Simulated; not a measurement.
Correlation energies from several functionals, in hartree. Species: Br2+ [Ar] 3d10 4s2 4p3; Th4+ [Rn]. All-electron calculation, non-relativistic Kohn-Sham, LDA (Slater exchange, Perdew-Wang correlation), spin-polarised, spherical densities, point nucleus. Program: a radial shooting solver on a logarithmic mesh with Libxc functionals. Every spin shell is full or empty, so the densities are truly spherical. Functionals are evaluated on that one density, not self-consistently.

\begin{tabular}{lrr}
functional & Br2+ & Th4+ \\ \hline
PW92 & -3.0373 & -9.2451 \\
PZ & -3.0313 & -9.2566 \\
Wigner & -1.6907 & -4.6801 \\
Chachiyo & -2.9917 & -9.1500 \\
P86 & -1.8298 & -6.1295 \\
OP (B88) & -1.5435 & -4.6816 \\
TPSS & -1.6111 & -5.4508 \\
SCAN & -1.6151 & -5.4791 \\
r2SCAN & -1.6282 & -5.5005 \\
B95 & -1.9428 & -6.8368 \\
Tao-Mo & -1.5366 & -5.3378 \\
\end{tabular}

Run times: of two timed runs behind this, the shorter took 0.13 s of wall time and the longer 0.22 s, on one thread (processor not recorded).
